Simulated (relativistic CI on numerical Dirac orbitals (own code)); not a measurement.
Radial Dirac CI calculation of Fr⁶⁷⁺: levels, rates and radial parameters.

Command:

```sh
python run_levels.py task.json out
```

Input:

```
atom Fr  Z=87  charge=67  electrons=20
nucleus A=223  rms_radius_fm=5.6951
hamiltonian dirac-coulomb  breit=on  qed=on  c_scale=1
orbitals kli  potential=per-configuration
slater_scale 1
correlation none
mixing on
configurations
  [Ar] 3d2
  [Ne] 3s2 3p5 3d3
  [Ne] 3s2 3p4 3d4
  [Ne] 3s 3p6 3d3
  [Ne] 3p6 3d4
  [Ne] 3s 3p5 3d4
  [Ar] 3d 4s
  [Ar] 3d 4p
  [Ne] 3s2 3p4 3d3 4s
  [Ne] 3s2 3p4 3d3 4p
  [Ar] 3d 4d
  [Ne] 3s2 3p5 3d2 4s
  [Ar] 3d 4f
  [Ne] 3s2 3p4 3d3 4d
  [Ne] 3s 3p5 3d3 4s
  [Ne] 3s2 3p5 3d2 4p
  [Ne] 3s 3p5 3d3 4p
  [Ne] 3s2 3p5 3d2 4d
  [Ne] 3s 3p5 3d3 4d
  [Ne] 3s2 3p5 3d2 4f
end
```

Hardware: one thread of Neoverse-V2, on a shared host. Rates were computed among at most 500 levels.

Q: How large is the problem, and how long does it take?

A: 10137 determinants at the lowest M give 10137 levels; 140 SCF iterations in all; about 17 s of CPU and 0.55 GiB at the peak.
